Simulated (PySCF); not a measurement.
A calculated (PBE0, PySCF 2.14, cc-pVDZ-X2C, the spin-free X2C one-electron Hamiltonian (Gaussian nucleus)) atom or ion has these occupied shells.

| shell | electrons | orbital energy (eV) | rms radius, mean of both spins (bohr) |
| --- | --- | --- | --- |
| 1s α | 1 | -124979.8 | 0.0145 |
| 1s β | 1 | -124979.8 | 0.0145 |
| 2s α | 1 | -23699.2 | 0.0589 |
| 2s β | 1 | -23699.1 | 0.0589 |
| 2p α | 3 | -19662.4 | 0.0560 |
| 2p β | 3 | -19662.4 | 0.0560 |
| 3s α | 1 | -6072.7 | 0.150 |
| 3s β | 1 | -6071.9 | 0.150 |
| 3p α | 3 | -4951.3 | 0.156 |
| 3p β | 3 | -4950.5 | 0.156 |
| 3d α | 5 | -3943.4 | 0.144 |
| 3d β | 5 | -3942.6 | 0.144 |
| 4s α | 1 | -1591.0 | 0.323 |
| 4s β | 1 | -1590.4 | 0.323 |
| 4p α | 3 | -1221.0 | 0.348 |
| 4p β | 3 | -1220.5 | 0.348 |
| 4d α | 5 | -840.29 | 0.365 |
| 4d β | 5 | -839.76 | 0.365 |
| 4f α | 7 | -454.18 | 0.361 |
| 4f β | 7 | -453.19 | 0.361 |
| 5s α | 1 | -365.43 | 0.664 |
| 5s β | 1 | -362.66 | 0.664 |
| 5p α | 3 | -248.11 | 0.746 |
| 5p β | 3 | -244.44 | 0.746 |
| 5d α | 5 | -121.62 | 0.878 |
| 5d β | 5 | -116.60 | 0.878 |
| 6s α | 1 | -57.984 | 1.46 |
| 6s β | 1 | -54.064 | 1.46 |
| 6p α | 3 | -28.613 | 1.82 |
| 6p β | 3 | -25.462 | 1.82 |
| 5f α | 6 | -9.184 | 1.39 |
| 7s α | 1 | -5.134 | 4.23 |
| 7s β | 1 | -4.497 | 4.23 |
| 6d α | 1 | -3.672 | 3.28 |

Name the element and its charge.

Am (americium, neutral), in [Rn] 5f6 6d1 7s2, one real determinant (an excited configuration).
